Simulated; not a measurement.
Computed with an electronic-structure code on PBE0-D4/def2-TZVP structures; ΔE is electronic, products minus reactants. CCSD(T)/CBS is the MP2 limit (def2-TZVPP, def2-QZVPP) plus CCSD(T) − MP2 in def2-TZVPP, frozen cores. This one scheme is used for every species. Functionals use def2-TZVPP. HSE06 is defined as in plane-wave codes. For Ge outer-core shells are correlated without core-valence functions, which leaves a few kJ/mol of doubt a bond. Scalar relativity is left out up to krypton. Each species was taken in one conformer, which may not be the lowest.

Consider the formal exchange of groups at a Ge–N bond: `[NH2][GeH2][B](O)O` + CH₄ → `[CH3][GeH2][B](O)O` + NH₃.

```csv
level,ΔE (kcal/mol)
r2SCAN-D4,4.9
HSE06-D4,4.3
RPA@PBE/def2-TZVPP,4.8
CCSD(T)/def2-SVP,7.3
```

(1) What does CCSD(T)/CBS give? (Estimate.)

Largest T1 diagnostic among the species: 0.012.

Results:

(1) The calculation gave: +4.3 kcal/mol. The listed levels differ from it by 0.6, 0.0, 0.5, 3.0 kcal/mol.

Leaving LDA and LC-ωPBE aside and taking each functional with its dispersion term where it has one, the values, not all of them listed here, spread over 1.8 kcal/mol, from PBE-D4 to BHLYP-D4. In def2-TZVPP, CCSD(T) changes the Hartree–Fock value by −2.7 kcal/mol (the triples alone add −0.2 kcal/mol) and MP2 changes it by −2.8 kcal/mol.

CCSD(T)/CBS has its own doubt, a few kJ/mol and more with outer-core shells, so smaller differences from it don't rank the levels.

Wall-clock times of runs on species here (4 to 12 atoms): PBE0-D4/def2-TZVPP single point (4 runs), 0.25 to 3.5 s each; LC-wPBE/def2-TZVPP single point (3 runs), 0.75 to 3.2 s each; PBE0-D4/def2-TZVP relaxation (4 runs), 0.85 to 67 s each; CCSD(T)/def2-TZVPP single point (4 runs), 0.55 s to 5.9 min each. They ran on 2 to 4 threads of AMD EPYC 7R13 or Arm Neoverse V2 (where recorded). Some hosts were shared, so the times are rough. The program was a development build.
